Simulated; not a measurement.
Question: Species: Bk62+. Configuration: [Ar] 3d10 4s2 4p4 7f1 (not the ground configuration). All-electron calculation, scalar-relativistic Kohn-Sham, PBE, spin-polarised, spherical densities, finite nucleus; open shells are filled with parallel spins first (spin-orbit coupling, left out, can overturn this in heavy ions); Fermi nuclear charge, rms radius 5.82 fm (estimated from 0.836 A^(1/3) + 0.57 fm). Program: a radial shooting solver on a logarithmic mesh with Libxc functionals. Some entries of the table are withheld. Estimate them.

orbital  occ.  eigenvalue (eV)  <r> (bohr)
1s up       1        -135914.6     0.01260
1s down     1        -135911.4     0.01260
2s up       1        -29026.63     0.05277
2s down     1        -29024.81     0.05277
2p up       3        -24363.78     0.04990
2p down     3        -24361.09     0.04990
3s up       1        -10120.21      0.1345
3s down     1        -10117.21      0.1345
3p up       3        -8825.784         (1)
3p down     3        -8822.458         (2)
3d up       5        -7834.013      0.1262
3d down     5        -7830.923      0.1261
4s up       1        -4895.893      0.2670
4s down     1        -4882.512      0.2670
4p up       3              (3)         (4)
4p down     1              (5)         (6)
7f up       1        -1152.303       1.014

Answer: 
(1) 3p up <r> (bohr): 0.1390
(2) 3p down <r> (bohr): 0.1390
(3) 4p up eigenvalue (eV): -4413.821
(4) 4p up <r> (bohr): 0.2807
(5) 4p down eigenvalue (eV): -4400.235
(6) 4p down <r> (bohr): 0.2807

Cost: the calculation behind this needed 0.25 s (wall time) on one thread (processor not recorded).
